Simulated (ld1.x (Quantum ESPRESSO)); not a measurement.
BLYP PAW dataset for I (Z = 53), fully relativistic all-electron reference.

iodine, PAW, made with ld1.x (Quantum ESPRESSO) 7.5 (BLYP, fully relativistic). Core [Kr] 4d10, reference 5s2 5p5. Waves: 5s (bound): rcut 1.30, rcutus 1.60 bohr; 5s channel at 0.1 Ry: rcut 1.30, rcutus 1.60 bohr; 5p (bound): rcut 1.20, rcutus 1.60 bohr; 5p channel at 2.1 Ry: rcut 1.20, rcutus 1.60 bohr. Local part: all-electron potential smoothed inside 1.25 bohr (lloc = -1). Core correction: a·sin(br)/r model core inside 0.95 bohr. Augmentation charge: PSQ, inside the norm-conserving radii.

Open shells are filled in proportion to 2j + 1 (rel_dist='average').

All-electron outer shells of the reference configuration (BLYP, scalar-relativistic, ld1.x):

| shell | level (eV) | outermost node (bohr) | outermost maximum (bohr) |
| --- | --- | --- | --- |
| 4p | -127.28 | 0.37 | 0.72 |
| 4d | -50.06 | 0.35 | 0.78 |
| 5s | -17.28 | 0.88 | 1.70 |
| 5p | -6.91 | 0.96 | 2.02 |

**Question.** Is a potential produced?

**Answer.** No. ld1.x (Quantum ESPRESSO) 7.5 stopped with "new_paw_hamiltonian: negative rho": the spherical valence density built from the smooth waves and the augmentation charge turned negative at some radius.

Time and hardware: the calculation behind this lasted 0.16 s of wall time on one thread (processor not recorded).
